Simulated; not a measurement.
Reaction (cleavage of the B–Al bond): `OC[BH][AlH2]` + H–F → `OCBF` + `[AlH3]`

Computed with an electronic-structure code on PBE0-D4/def2-TZVP structures; ΔE is electronic, products minus reactants. CBS: MP2 limit from def2 TZ/QZ plus the TZ coupled-cluster correction, frozen cores. This one scheme is used for every species. Functionals use def2-TZVPP. B3LYP here is the variant with VWN-RPA as its local correlation; programs differ in this. One conformer a species, not always the lowest.

```tsv
species	B3LYP energy (Eh)
`OC[BH][AlH2]`	-384.24914
H–F	-100.49272
`OCBF`	-240.58012
`[AlH3]`	-244.23308
```

(1) Work out ΔE.

Largest T1 diagnostic among the species: 0.012.

Answers

(1) ΔE = (-240.58012) + (-244.23308) − (-384.24914) − (-100.49272) = -0.07134 Eh = -187.3 kJ/mol. CCSD(T)/CBS gives -173.4 kJ/mol.

The D4 term adds +3.9 kJ/mol with B3LYP and +2.3 kJ/mol with PBE0; it sums over pairs of atoms, weighted by their polarisabilities, and B3LYP, whose exchange is more repulsive, gets the larger term. In def2-TZVPP, CCSD(T) changes the Hartree–Fock value by +22.7 kJ/mol (the triples alone add +1.7 kJ/mol) and MP2 changes it by +19.2 kJ/mol.

Wall-clock times of runs on species here (2 to 10 atoms): PBE0-D4/def2-TZVPP single point (4 runs), 0.15 to 3.3 s each; PBE0-D4/def2-TZVP relaxation (4 runs), 0.76 s to 1.7 min each. They ran on 2 threads of AMD EPYC 7R13 or Arm Neoverse V2 (where recorded). Some hosts were shared with other jobs. The program was a development build.
